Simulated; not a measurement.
# Worked example: the step energy

An elementary step of CH3AlF2O, singlet (CH₃AlF₂O ([CH3][O][Al]([F])[F]) → AlHF₂ ([F][AlH][F]) + CH₂O ([CH2][O]) (still joined by a long Al–O bond); Al–O, C–H broken or loosened, Al–H formed or tightened). “Start” and “end” are the PBE0-D4/def2-TZVP structures reached by relaxing down either side of its saddle point, with the molecules still in contact.

Computed with an electronic-structure code (basis: def2-TZVPP and def2-QZVPP); correlated methods freeze the cores.

Energies in eV:

| quantity | end | start |
| --- | --- | --- |
| Hartree–Fock, triple zeta (X = 3) | -15118.22770 | -15119.44540 |
| Hartree–Fock, quadruple zeta (X = 4) | -15118.86746 | -15120.08693 |
| MP2 correlation, X = 3 | -26.51639 | -26.73577 |
| MP2 correlation, X = 4 | -28.83655 | -29.07072 |
| CCSD(T) correlation, X = 3 | -27.86357 | -27.95439 |

**Question.** Work out the step energy at the basis limit: extrapolate Hartree–Fock as E(X) = E∞ + A exp(−7.88 √X) and the MP2 correlation as E(X) = E∞ + B X^−2.97 (the exponents that Neese and Valeev fitted for def2-TZVPP and QZVPP), then add CCSD(T) − MP2 in triple zeta.

**Answer.** Each step is linear, so take the differences first (end − start): Hartree–Fock 1.21770 (X = 3) and 1.21947 (X = 4); MP2 correlation 0.21938 and 0.23417; CCSD(T) correlation 0.09082.
Two points give E∞ = E(4) + w [E(4) − E(3)], with w = 1/(exp(7.88 (2 − √3)) − 1) = 0.1377 for Hartree–Fock and w = 1/((4/3)^2.97 − 1) = 0.7407 for the correlation.
Hartree–Fock: 1.21947 + 0.1377 × 0.00177 = 1.2197 eV.
MP2 correlation: 0.23417 + 0.7407 × 0.01479 = 0.2451 eV.
CCSD(T) − MP2: 0.09082 − 0.21938 = -0.1286 eV.
Sum: 1.2197 + 0.2451 + (-0.1286) = 1.3362 eV, or 30.81 kcal/mol. Plain CCSD(T) in triple zeta gives 1.3085 eV, so the larger basis shifts the result by 0.0277 eV.

No T1 diagnostic of these runs exceeds 0.017.

Such eliminations are a main way in which metal alkyl precursors decompose in metal-organic vapour deposition.

Labels in which every atom is bracketed show which atoms are joined, not bond orders.

For scale, one of the runs: CCSD(T)/def2-TZVPP, 208 basis functions, launched by `dft run in.yaml --threads 4 --pin off --events-out ev --progress --plain --max-ram 9574MiB`. Hardware: 4 CPU threads of an Arm Neoverse V2, shared host. Wall time 55 s; peak host memory 3 GiB.
